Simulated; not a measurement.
Tc IV, configuration [Kr] 4d4.

Method: scalar-relativistic Kohn-Sham, PBEsol, spin-unpolarised, spherical densities, finite nucleus; Fermi nuclear charge, rms radius 4.4112 fm; computed with a radial shooting solver on a logarithmic mesh with Libxc functionals.

Energy parts (eV):
| part | energy |
|---|---|
| total | -116502.225 |
| kinetic | 120287.238 |
| electron-nucleus | -279616.661 |
| Hartree | 46230.939 |
| exchange-correlation | -3403.742 |

Orbitals (lengths in bohr, moments of r in powers of bohr; <r^-3> diverges for s and p1/2; r(90%) holds 90 % of the orbital's charge):
| orbital | occ. | eigenvalue (eV) | <r^2> | r(90%) | <r> | <r^-3> |
|---|---|---|---|---|---|---|
| 1s | 2 | -20886.26 | 0.001588 | 0.0615 | 0.03430 | - |
| 2s | 2 | -3006.676 | 0.02640 | 0.231 | 0.1497 | - |
| 2p | 6 | -2694.804 | 0.02077 | 0.212 | 0.1304 | 2767 |
| 3s | 2 | -548.9262 | 0.1979 | 0.614 | 0.4157 | - |
| 3p | 6 | -446.5567 | 0.2018 | 0.629 | 0.4165 | 468.0 |
| 3d | 10 | -280.7539 | 0.1911 | 0.636 | 0.3990 | 62.67 |
| 4s | 2 | -103.5861 | 1.251 | 1.53 | 1.051 | - |
| 4p | 6 | -75.3238 | 1.530 | 1.71 | 1.157 | 71.87 |
| 4d | 4 | -35.1333 | 2.701 | 2.34 | 1.516 | 5.871 |
| 5s | 0 | -27.6166 | 7.591 | 3.73 | 2.604 | - |
| 5p | 0 | -21.1866 | 10.27 | 4.35 | 3.027 | 10.75 |

The highest occupied level is 4d at -35.133 eV. Summed over all electrons, <r^2> = 26.18 bohr^2, which gives a Langevin (diamagnetic) susceptibility term of -20.7 x 10^-6 cm^3/mol. For comparison, the ionisation energy in NIST's Atomic Spectra Database is 41 eV (theoretical). In exact Kohn-Sham theory the highest level is minus the ionisation energy, but local and semilocal functionals leave it too shallow, through self-interaction and a potential that decays too fast; potentials with the right tail come closer. The density falls to 0.001 e/bohr^3 at r = 3.26 bohr. The electron density at the nucleus is 1.021e+05 e/bohr^3 (large components only).

Beside tabulated values, note that spin-unpolarised runs miss the spin-polarisation part of the exchange energy of open shells.

Run time: the run behind this needed 0.13 s of wall time on one thread (processor not recorded).
